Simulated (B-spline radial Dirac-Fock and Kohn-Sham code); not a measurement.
## X-ray emission lines of Bk³⁷⁺

System: berkelium as Bk³⁷⁺, configuration [Kr] 4d10 4f14.

These are calculated numbers from a radial B-spline solver; the model is ΔSCF Dirac-Fock with Breit, self-energy and vacuum polarisation, finite nucleus, configuration average. A line energy is the difference of two single-hole energies; the list is a selection of electric-dipole transitions between resolved j subshells. Correlation and solid-state effects are left out.

| line | energy (eV) | wavelength (Å) |
| --- | --- | --- |
| Kβ2' (K-N3) | 130424.9 | 0.095062 |
| Kβ2'' (K-N2) | 130100.3 | 0.095299 |
| Kβ1 (K-M3) | 126633.7 | 0.097908 |
| Kβ3 (K-M2) | 125464.6 | 0.098820 |
| Kα1 (K-L3) | 112143.3 | 0.11056 |
| Kα2 (K-L2) | 107201.2 | 0.11566 |
| Lγ3 (L1-N3) | 24114.0 | 0.51416 |
| Lγ2 (L1-N2) | 23789.3 | 0.52118 |
| Lγ1 (L2-N4) | 23515.9 | 0.52724 |
| Lγ5 (L2-N1) | 22713.9 | 0.54585 |
| Lβ3 (L1-M3) | 20322.8 | 0.61008 |
| Lβ1 (L2-M4) | 20054.4 | 0.61824 |
| Lβ4 (L1-M2) | 19153.6 | 0.64731 |
| Lβ2 (L3-N5) | 18633.5 | 0.66538 |
| Lβ15 (L3-N4) | 18573.8 | 0.66752 |
| Lη (L2-M1) | 17860.5 | 0.69418 |
| Lβ6 (L3-N1) | 17771.8 | 0.69764 |
| Lα1 (L3-M5) | 15339.9 | 0.80824 |
| Lα2 (L3-M4) | 15112.3 | 0.82042 |
| Lℓ (L3-M1) | 12918.5 | 0.95974 |
